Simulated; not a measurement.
Br4+, 31 electrons, occupied as [Ar] 3d10 4s2 4p1.

Method: scalar-relativistic Kohn-Sham, LDA (Slater exchange, Perdew-Wang correlation), spin-polarised, spherical densities, point nucleus; open shells are filled with parallel spins first; computed with a radial shooting solver on a logarithmic mesh with Libxc functionals.

Energy parts (hartree):
part                       energy
total                 -2598.85632
kinetic                2654.37466
electron-nucleus      -6208.89729
Hartree                1042.82436
exchange-correlation    -87.15806

Orbitals (lengths in bohr, moments of r in powers of bohr):
| orbital | occ. | eigenvalue (hartree) | <r^4> |
|---|---|---|---|
| 1s up | 1 | -490.6641 | 0.00001567 |
| 1s down | 1 | -490.6603 | 0.00001567 |
| 2s up | 1 | -65.60853 | 0.003118 |
| 2s down | 1 | -65.60610 | 0.003117 |
| 2p up | 3 | -58.16495 | 0.002255 |
| 2p down | 3 | -58.16147 | 0.002255 |
| 3s up | 1 | -10.70622 | 0.1952 |
| 3s down | 1 | -10.70118 | 0.1948 |
| 3p up | 3 | -8.35386 | 0.2348 |
| 3p down | 3 | -8.34808 | 0.2338 |
| 3d up | 5 | -4.44533 | 0.3843 |
| 3d down | 5 | -4.43780 | 0.3785 |
| 4s up | 1 | -2.50893 | 9.622 |
| 4s down | 1 | -2.46292 | 9.663 |
| 4p up | 1 | -1.95620 | 15.53 |
| 4p down | 0 | -1.90981 | 15.84 |
| 4d up | 0 | -1.17805 | 47.22 |
| 4d down | 0 | -1.13929 | 50.78 |
| 5s up | 0 | -1.01233 | 175.4 |
| 5s down | 0 | -0.99559 | 183.7 |
| 5p up | 0 | -0.83214 | 287.5 |
| 5p down | 0 | -0.81961 | 302.0 |
| 4f up | 0 | -0.62795 | 245.1 |
| 4f down | 0 | -0.60800 | 283.3 |

The highest occupied level is 4p up at -53.231 eV. Spin moment in Bohr magnetons: 1.

Cost: the calculation behind this took 0.17 s on one thread (processor not recorded).
